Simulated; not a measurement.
Reactions of CH₂OSe (`O=C[SeH]`).

Isolated molecules relaxed with PBE0-D4/def2-TZVP; ΔE leaves out vibrations. CBS: MP2 limit from def2 TZ/QZ plus the TZ coupled-cluster correction, frozen cores. This one scheme is used for every species. For Ge, Se outer-core shells are correlated without core-valence functions, which leaves a few kJ/mol of doubt a bond. Scalar relativity is left out up to krypton. Each species was taken in one conformer, which may not be the lowest.

Q: Order these by ΔE at CCSD(T)/CBS, lowest first. (Estimate.)
A. `O=C[SeH]` + `CO[SiH2]C` → `CO[SiH](C)[SeH]` + `C=O`
B. `O=C[SeH]` + `CBOCC` → `CC[SeH]` + `CBOC=O`
C. `O=C[SeH]` + `NCF` → `NC(F)[SeH]` + `C=O`
D. `O=C[SeH]` + `C=CF` → `C=C(F)[SeH]` + `C=O`
E. `O=C[SeH]` + `[OH][GeH]([F])[SH]` → `[OH][GeH]([SH])[SeH]` + `O=CF`
F. `O=C[SeH]` + PH₃ → `P[SeH]` + `C=O`
G. `O=C[SeH]` + `CCS` → `CCSC=O` + H₂Se

A: A (-19.6 kcal/mol), B (-9.1 kcal/mol), G (-6.6 kcal/mol), F (-4.2 kcal/mol), E (-0.4 kcal/mol), D (+10.5 kcal/mol), C (+13.6 kcal/mol).

Largest T1 diagnostic: 0.016, for `O=CF`.

Wall times of runs on species here: PBE0-D4/def2-TZVP vibrational analysis (18 runs), 4 s to 5 min each. They ran on 2 to 4 threads of various AMD EPYC, Arm Neoverse and Intel Xeon processors (where recorded). Some shared hosts; development build.
